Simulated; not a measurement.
Consider the isomerisation: `C[SiH2]N[SiH2]F` → `F[SiH2]NC[SiH3]`.

Gas-phase electronic energies from the program, PBE0-D4/def2-TZVP geometries. CBS: MP2 limit from def2 TZ/QZ plus the TZ coupled-cluster correction, frozen cores. Each species was taken in one conformer, which may not be the lowest.

`C[SiH2]N[SiH2]F`:

```xyz
13

C     1.639    1.343    0.295
Si    0.754    0.098   -0.773
N    -0.938   -0.033   -0.398
Si   -1.738   -1.284    0.437
F    -1.683   -1.095    2.029
H     2.699    1.390    0.031
H     1.559    1.075    1.351
H     1.218    2.343    0.165
H     0.913    0.484   -2.203
H     1.315   -1.262   -0.564
H    -1.499    0.785   -0.597
H    -3.175   -1.276    0.077
H    -1.064   -2.568    0.151
```

`F[SiH2]NC[SiH3]`:

```xyz
13

F    -0.198   -2.630    0.755
Si   -1.076   -1.287    0.775
N    -0.211    0.118    1.171
C     0.750    0.840    0.355
Si    0.550    0.708   -1.520
H    -1.617   -1.154   -0.595
H    -2.107   -1.474    1.820
H    -0.141    0.343    2.152
H     1.785    0.543    0.578
H     0.690    1.914    0.575
H    -0.777    1.207   -1.965
H     1.619    1.561   -2.105
H     0.734   -0.688   -1.996
```

| level | ΔE (kcal/mol) |
| --- | --- |
| CCSD/def2-TZVPP | 38.1 |
| MP2/def2-QZVPP | 39.7 |

Problem. What does CCSD(T)/CBS give? (An estimate is asked.)

Solution. The calculation gave: +38.3 kcal/mol. The listed levels differ from it by -0.2, 1.4 kcal/mol.

Largest T1 diagnostic among the species: 0.011.

From PBE to PBE0 (25 % exact exchange), in def2-TZVPP and without D4, ΔE moves by +1.3 kcal/mol.

CCSD(T)/CBS has its own doubt, a few kJ/mol and more with outer-core shells, so smaller differences from it don't rank the levels.

Wall-clock times of runs on species here (13 atoms): PBE0-D4/def2-TZVPP single point (2 runs), 2.1 to 2.2 s each; PBE0-D4/def2-TZVP relaxation (2 runs), 19 to 24 s each; MP2/def2-QZVPP single point (2 runs), 16 to 27 s each; CCSD(T)/def2-TZVPP single point (2 runs), 86 s to 1.7 min each; PBE0-D4/def2-TZVP vibrational analysis, 1.8 min. They ran on 4 threads of Intel Xeon 6975P-C or Intel Xeon Platinum 8581C. The hosts were shared with other jobs. The program was a development build.
